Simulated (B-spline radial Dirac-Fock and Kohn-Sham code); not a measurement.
# Magnetic form factor of the 6d shell of Lr³⁺

System: lawrencium as Lr³⁺, configuration [Rn] 5f13 6d1 (an excited configuration).

Input file task.json (cfg lists n, l and occupation; rrms is the nuclear radius in fm):

```json
{"items": [{
  "Z": 103,
  "q": 3,
  "cfg": [[1, 0, 2], [2, 0, 2], [2, 1, 6], [3, 0, 2], [3, 1, 6], [3, 2, 10], [4, 0, 2], [4, 1, 6], [4, 2, 10], [4, 3, 14], [5, 0, 2], [5, 1, 6], [5, 2, 10], [5, 3, 13], [6, 0, 2], [6, 1, 6], [6, 2, 1]],
  "A": 266,
  "rrms": 5.9465,
  "do": ["scatter"],
  "s": [0.0, 0.09, 0.11, 0.13, 0.16, 0.18, 0.22, 0.26, 0.31, 0.37, 0.44, 0.52, 0.62, 0.73, 0.87, 1.04, 1.23, 1.46, 1.74, 2.07, 2.46, 2.92, 3.47],
  "pz": [0, 0.1, 0.14, 0.2, 0.29, 0.41, 0.58, 0.82, 1.2, 1.6, 2.3, 3.3, 4.7, 6.7, 9.5, 13.0, 19.0, 27.0, 38.0, 54.0, 77.0],
  "hv_scatter": [1000, 8047.8, 10000, 20000, 30000, 50000, 200000, 1000000]
}]}
```

Launch: `python xray_run.py task.json out`

Method: relativistic Hartree-Fock (Dirac-Fock) wave functions, averaged over the configuration. Computed with a radial atomic solver. ⟨j_K⟩ is the integral of the 6d radial density with the spherical Bessel function j_K(4πsr), s = sin θ/λ.

```
s (Å⁻¹)     ⟨j0⟩     ⟨j2⟩     ⟨j4⟩
      0   1.0000   0.0000   0.0000
   0.09   0.7185   0.1052   0.0053
   0.11   0.6083   0.1414   0.0107
   0.13   0.4963   0.1743   0.0185
   0.16   0.3381   0.2118   0.0346
   0.18   0.2456   0.2267   0.0475
   0.22   0.1017   0.2312   0.0749
   0.26   0.0131   0.2085   0.0990
   0.31  -0.0359   0.1595   0.1174
   0.37  -0.0410   0.0964   0.1196
   0.44  -0.0195   0.0401   0.1019
   0.52   0.0054   0.0049   0.0711
   0.62   0.0199  -0.0078   0.0359
   0.73   0.0190  -0.0037   0.0112
   0.87   0.0092   0.0056  -0.0011
   1.04  -0.0001   0.0102  -0.0010
   1.23  -0.0023   0.0078   0.0036
   1.46   0.0003   0.0025   0.0062
```

Radial moments of the shell: ⟨r²⟩ = 5.486, ⟨r⁴⟩ = 47.81, ⟨r⁶⟩ = 619.2 in powers of bohr.
